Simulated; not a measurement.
`[ZnH][O][GeH3]` + `F[SiH2]C(F)[SiH3]` → `F[CH]([SiH3])[GeH3]` + `F[SiH2][O][ZnH]`  (redistribution)

Program: an electronic-structure code. Geometries: PBE0-D4/def2-TZVP. ΔE: electronic, gas phase. CCSD(T)/CBS adds triple-zeta CCSD(T) − MP2 to the extrapolated MP2 energy (def2 sets, frozen cores). DFT in def2-TZVPP. For Ge outer-core shells are correlated without core-valence functions, which leaves a few kJ/mol of doubt a bond. Scalar relativity is left out up to krypton. One conformer a species, not always the lowest.

(1) Is it downhill or uphill in electronic energy at CCSD(T)/CBS, and by how much? (An estimate is asked.)

(2) What do these levels give: r2SCAN-D4, SCS-MP2/def2-TZVPP, CCSD/def2-TZVPP, HF/def2-QZVPP, HF/CBS(def2), MP2/CBS(def2)? (An estimate is asked.)

Largest T1 diagnostic among the species: 0.016.

## Answers

(1) The program gave: Downhill: ΔE = -1.08 eV.

(2) The program gave: r2SCAN-D4 -1.02, SCS-MP2/def2-TZVPP -1.03, CCSD/def2-TZVPP -1.07, HF/def2-QZVPP -1.07, HF/CBS(def2) -1.08, MP2/CBS(def2) -1.08 eV.

From PBE to PBE0 (25 % exact exchange), in def2-TZVPP and without D4, ΔE moves by −0.06 eV.

Wall times of runs on species here (7 to 11 atoms): PBE0-D4/def2-TZVPP single point (4 runs), 2.8 to 3.6 s each on 2 to 4 threads; CCSD(T)/def2-TZVPP single point (2 runs), 3.3 to 3.6 min each on 4 threads. They ran on various AMD EPYC, Arm Neoverse and Intel Xeon processors. The hosts were shared, and the program was a development build.
